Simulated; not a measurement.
The numbers below are computed, except where a source is named.
Species: Ho II. Configuration: [Xe] 4f11 6s1. Level of theory: scalar-relativistic Kohn-Sham, PBE, spin-polarised, spherical densities, point nucleus; open shells are filled with parallel spins first (spin-orbit coupling, left out, can overturn this in heavy ions) (a radial shooting solver on a logarithmic mesh with Libxc functionals).

Local quantities along the radius. ELF = 1/(1 + alpha^2) is the electron localisation function; alpha = (tau - tau_W)/tau_unif compares the Pauli kinetic energy density with that of the uniform gas (summed over spins). tau is taken from the large components.

```
   r/bohr * ELF (the largest magnitude, 0.999, reaches the edge; | marks zero)
 0.001609 |                                                      *
 0.001873 |                                                      *
  0.00218 |                                                      *
 0.002538 |                                                      *
 0.002955 |                                                      *
 0.003468 |                                                      *
 0.004037 |                                                      *
   0.0047 |                                                      *
 0.005471 |                                                      *
 0.006369 |                                                      *
 0.007415 |                                                      *
 0.008701 |                                                     *
  0.01013 |                                                     *
  0.01179 |                                                    *
  0.01373 |                                                  *
  0.01598 |                                              *
  0.01861 |                                      *
  0.02166 |                             *
  0.02542 |                     *
  0.02959 |                 *
  0.03445 |                   *
   0.0401 |                        *
  0.04669 |                                *
  0.05435 |                                      *
  0.06378 |                                        *
  0.07425 |                                     *
  0.08644 |                              *
   0.1006 |                     *
   0.1172 |                  *
   0.1364 |                       *
     0.16 |                                 *
   0.1863 |                                       *
   0.2169 |                                       *
   0.2525 |                              *
    0.294 |                *
   0.3422 |             *
   0.4016 |                        *
   0.4675 |                                    *
   0.5443 |                                      *
   0.6336 |                                   *
   0.7377 |                          *
   0.8588 |                   *
   0.9997 |                  *
    1.173 |                        *
    1.366 |                              *
     1.59 |                               *
    1.851 |                         *
    2.155 |               *
    2.509 |        *
    2.944 |      *
    3.427 |             *
     3.99 |                           *
    4.645 |                                        *
    5.407 |                                              *
    6.295 |                                               *
    7.387 |                                           *
      8.6 |                               *
    10.01 |         *
```

On this mesh the ELF has minima near r = 0.030, 0.12, 0.34, 1.00, 2.9 bohr, which separate the shells, and maxima near 0.064 (0.74), 0.19 (0.72), 0.54 (0.72), 1.6 (0.58), 6.3 (0.87).

The run behind this took 0.32 s (wall time) on one thread of Arm Neoverse V2. The host was shared with other jobs, which can slow a run.
